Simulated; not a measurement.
Species: No XXVIII. Configuration: [Xe] 4f14 5d7 (the NIST ground configuration). All-electron calculation, scalar-relativistic Kohn-Sham, SCAN, spin-polarised, spherical densities, finite nucleus; open shells are filled with parallel spins first (spin-orbit coupling, left out, can overturn this in heavy ions); meta-GGA in the generalised Kohn-Sham scheme; Fermi nuclear charge, rms radius 5.9 fm (estimated from 0.836 A^(1/3) + 0.57 fm). Program: a radial shooting solver on a logarithmic mesh with Libxc functionals.

Normalised radial functions P(r) = r R(r), r in bohr:

r,5s up,5s down,5d down
0.0007295,0.1872,0.1879,0.0000
0.0009499,0.2172,0.2180,0.0000
0.001237,0.2493,0.2503,0.0001
0.001611,0.2823,0.2834,0.0002
0.002097,0.3138,0.3150,0.0004
0.002731,0.3400,0.3413,0.0008
0.003556,0.3553,0.3566,0.0015
0.00463,0.3518,0.3532,0.0030
0.006029,0.3198,0.3210,0.0059
0.007851,0.2485,0.2494,0.0115
0.01022,0.1292,0.1297,0.0221
0.01331,-0.0385,-0.0387,0.0417
0.01733,-0.2377,-0.2386,0.0766
0.02257,-0.4236,-0.4252,0.1358
0.02939,-0.5194,-0.5213,0.2285
0.03827,-0.4338,-0.4354,0.3587
0.04983,-0.1168,-0.1172,0.5115
0.06489,0.3517,0.3531,0.6344
0.08449,0.7035,0.7061,0.6278
0.11,0.5883,0.5903,0.3803
0.1421,-0.0689,-0.0695,-0.1108
0.1851,-0.8538,-0.8573,-0.6802
0.241,-0.9304,-0.9329,-0.9017
0.3138,0.0214,0.0233,-0.4408
0.4086,1.2620,1.2683,0.5465
0.532,1.6960,1.6964,1.3683
0.6927,1.1748,1.1704,1.4354
0.902,0.4524,0.4498,0.8746
1.175,0.0900,0.0898,0.3044
1.529,0.0080,0.0080,0.0543
1.991,0.0003,0.0003,0.0042

5s up: eigenvalue -1161.6 eV, 4 radial nodes at r = 0.0126, 0.0534, 0.139, 0.312 bohr, <r> = 0.529 bohr, 90 % of the charge inside 0.740 bohr. 5s down: eigenvalue -1155.6 eV, 4 radial nodes at r = 0.0126, 0.0534, 0.139, 0.312 bohr, <r> = 0.528 bohr, 90 % of the charge inside 0.739 bohr. 5d down: eigenvalue -796.11 eV, 2 radial nodes at r = 0.135, 0.356 bohr, <r> = 0.638 bohr, 90 % of the charge inside 0.904 bohr.

The calculation behind this took 0.27 s of wall time on one thread (processor not recorded).
